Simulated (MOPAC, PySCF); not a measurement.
C₃H₉B, SMILES `CB(C)C`, neutral singlet in the gas phase. 

Cartesian coordinates (Å):
```xyz
13

C     -1.0925    -1.1260     0.1374
B     -0.0056     0.0048     0.0031
C     -0.4286     1.5194    -0.0007
C      1.5129    -0.3856    -0.1328
H     -0.8441    -1.7857     0.9881
H     -1.0538    -1.7900    -0.7445
H     -2.1273    -0.7775     0.2632
H     -0.8801     1.7233    -0.9916
H     -1.2272     1.7431     0.7244
H      0.3934     2.2383     0.1287
H      2.0517     0.2521    -0.8522
H      1.9908    -0.1745     0.8436
H      1.7105    -1.4416    -0.3667
```
Charge 0, spin multiplicity 1.

All levels are single points at this geometry (PBE-D3(BJ)/def2-TZVP); Pople sets use spherical d functions. Orbital energies aren't observables, and empty levels follow the basis.

M06-2X/6-31G* in PySCF gives HOMO (eV) = -9.60.

Estimate the HOMO (eV) from each of these levels: PBE-D3(BJ)/def2-TZVP in PySCF; B3LYP/3-21G in PySCF; B3LYP/6-311+G** in PySCF; B3LYP/6-31G* in PySCF; BP86/6-31G* in PySCF; PBE/6-31G* in PySCF; SVWN5/6-31G* in PySCF; HF/3-21G in PySCF; HF/STO-3G in PySCF; PM3 in MOPAC; PM6 in MOPAC; PM7 in MOPAC.


```json
[
 {"level": "PBE-D3(BJ)/def2-TZVP in PySCF", "HOMO (eV)": "-7.11"},
 {"level": "B3LYP/3-21G in PySCF", "HOMO (eV)": "-8.07"},
 {"level": "B3LYP/6-311+G** in PySCF", "HOMO (eV)": "-8.33"},
 {"level": "B3LYP/6-31G* in PySCF", "HOMO (eV)": "-8.03"},
 {"level": "BP86/6-31G* in PySCF", "HOMO (eV)": "-6.91"},
 {"level": "PBE/6-31G* in PySCF", "HOMO (eV)": "-6.79"},
 {"level": "SVWN5/6-31G* in PySCF", "HOMO (eV)": "-6.83"},
 {"level": "HF/3-21G in PySCF", "HOMO (eV)": "-11.81"},
 {"level": "HF/STO-3G in PySCF", "HOMO (eV)": "-10.67"},
 {"level": "PM3 in MOPAC", "HOMO (eV)": "-11.53"},
 {"level": "PM6 in MOPAC", "HOMO (eV)": "-10.58"},
 {"level": "PM7 in MOPAC", "HOMO (eV)": "-10.79"}
]
```
